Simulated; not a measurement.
Harmonic frequencies (cm⁻¹) at PBE0-D4/def2-TZVP from the program: 37, 65, 138, 258, 325, 345, 455, 550, 562, 603, 682, 720, 741, 834, 923, 931, 2239, 2248, 2252, 2263, 2327.

Each molecule was computed in one conformer, which needn't be the lowest.

Question: Which molecule is it?
A. `NCSS`
B. `N#C[SiH2][SiH2]Cl`
C. `C=[N][AlH][SiH2]Br`
D. `[CH2]1[SiH2][S][GeH2]1`

Answer: B.

Wall times of runs on species here: PBE0-D4/def2-TZVP vibrational analysis (4 runs), 1.7 to 3.6 min each. They ran on 2 to 4 threads of Arm Neoverse V2 (where recorded). Some shared hosts; development build.
